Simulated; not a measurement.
Task: These are the eigenvalues of the occupied orbitals of an atom or ion with whole-number occupations (hartree). Method: Dirac Kohn-Sham, BLYP, spin-unpolarised, spherical densities, point nucleus; computed with a radial shooting solver on a logarithmic mesh with Libxc functionals.

orbital  eigenvalue
1s1/2     -8264.751
2s1/2     -1729.627
2p1/2     -1674.817
2p3/2     -1124.894
3s1/2     -469.3465
3p1/2     -445.8991
3p3/2     -311.4030
3d3/2     -280.8196
3d5/2     -259.9087
4s1/2     -138.4782
4p1/2     -127.5088
4p3/2     -88.48482
4d3/2     -73.41826
4d5/2     -67.62678
4f5/2     -47.94435
4f7/2     -46.21129
5s1/2     -38.67461
5p1/2     -33.77947
5p3/2     -22.15428
5d3/2     -15.62777
5d5/2     -14.08147
6s1/2      -8.67878
6p1/2      -6.80884
5f5/2      -6.24729
5f7/2      -5.88787
6p3/2      -4.02089
6d3/2      -1.89741
6d5/2      -1.63504
7p1/2      -0.91892
7p3/2      -0.49599
6f5/2      -0.01028

Which element is it, and in what charge state? The configuration may be excited. Open shells, if any, fill j = l - 1/2 first.

Result: Z = 118, oganesson, charge 0: Og in [Rn] 5f14 6d10 7p6 6f2. The list shows which subshells hold electrons but not how many an open one holds; the 1s level, -8264.8 hartree, gives Z - s = 128.6 by -(Z - s)^2/2, which with screening and relativity narrows Z to a few neighbours, and the depths of the outer levels then fix element, charge and occupations together.

Cost: the calculation behind this took 0.45 s (wall time) on one thread of Intel Xeon Platinum 8488C. The host was shared with other jobs.
